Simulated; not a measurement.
Reaction (redistribution): `[BH2][SnH]([Cl])[O]C` + `CS[Si](F)(F)F` → `C[O][SnH]([Cl])[S]C` + `B[Si](F)(F)F`

Computed with an electronic-structure code on PBE0-D4/def2-TZVP structures; ΔE is electronic, products minus reactants. CCSD(T)/CBS is the MP2 limit (def2-TZVPP, def2-QZVPP) plus CCSD(T) − MP2 in def2-TZVPP, frozen cores. Elements past krypton have def2 core potentials. For Sn outer-core shells are correlated without core-valence functions, which leaves a few kJ/mol of doubt a bond. Each species was taken in one conformer, which may not be the lowest.

```
               species  SCS-MP2/def2-QZVPP energy (Eh)
`[BH2][SnH]([Cl])[O]C`                      -815.10645
       `CS[Si](F)(F)F`                     -1026.15973
 `C[O][SnH]([Cl])[S]C`                     -1226.76130
        `B[Si](F)(F)F`                      -614.50022
```

(1) Work out ΔE.

Largest T1 diagnostic among the species: 0.013.

Answers

(1) ΔE = (-1226.76130) + (-614.50022) − (-815.10645) − (-1026.15973) = 0.00466 Eh = +12.2 kJ/mol. CCSD(T)/CBS gives +10.7 kJ/mol.

Wall times of runs on species here: CCSD(T)/def2-TZVPP single point (4 runs), 8 s to 11 min each. They ran on 2 to 4 threads of various AMD EPYC and Arm Neoverse processors (where recorded), plus one NVIDIA H100 GPU for one of the runs. Some shared hosts and GPUs; development build.
